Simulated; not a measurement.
Starting geometry of a relaxation: C3H10Ga2 (intended: SMILES C[C@H]([GaH2])[CH2][GaH2]), all coordinates scaled by 0.85.

```xyz
15

C     -0.4225     1.1948     0.1844
C     -0.6696     0.0478    -0.3463
Ga    -0.9884    -1.1288     0.7650
C      0.3924    -0.2556    -1.0404
Ga     1.6612    -0.3020     0.0698
H     -0.9612     1.8369    -0.2818
H     -0.7310     1.2511     1.0762
H      0.4731     1.4597     0.0927
H     -1.3758     0.0891    -0.9704
H     -2.3231    -1.6086     0.8644
H     -0.4937    -0.9949     1.9747
H      0.3003    -1.0885    -1.4725
H      0.5938     0.4241    -1.6629
H      1.8200    -1.3933     0.8076
H      2.7244     0.4683    -0.0605
```
Charge 0, spin multiplicity 1.

The numbers are results of PBE/def2-TZVP, restricted as run, not measurements.

After 55 energy evaluations the energy has fallen by 307.0 kcal/mol and it rearranges. Against the start: Newly counted as bonds: Ga3–H14 (2.82 → 1.79 Å), Ga5–H10 (4.27 → 1.79 Å). The end point (C1): minimum.

Final geometry:
```xyz
15

C     -0.9876     1.7532     0.0118
C     -0.7255     0.2682    -0.2497
Ga    -0.3413    -0.8634     1.3857
C      0.4878    -0.0014    -1.1703
Ga     1.5369    -1.4475    -0.2569
H     -1.1684     2.2973    -0.9312
H     -1.8650     1.9107     0.6576
H     -0.1265     2.2350     0.5017
H     -1.6244    -0.1826    -0.7019
H      0.1139    -2.3060     0.4102
H     -0.8484    -1.2609     2.8188
H      0.1972    -0.2737    -2.1955
H      1.1306     0.8901    -1.2398
H      1.4372    -0.6286     1.3421
H      2.7835    -2.3902    -0.3826
```

On the way the run lingered on a plateau 10.4 kcal/mol above its end. Bonds are judged by distance (1.2 times the sum of covalent radii, 1.32 for bridging hydrogen, 1.5 where pieces are held stiffly; atoms across a flat four-ring of two O, N, S or halogen bridges, and doubly bridged s-block atoms, are not joined).
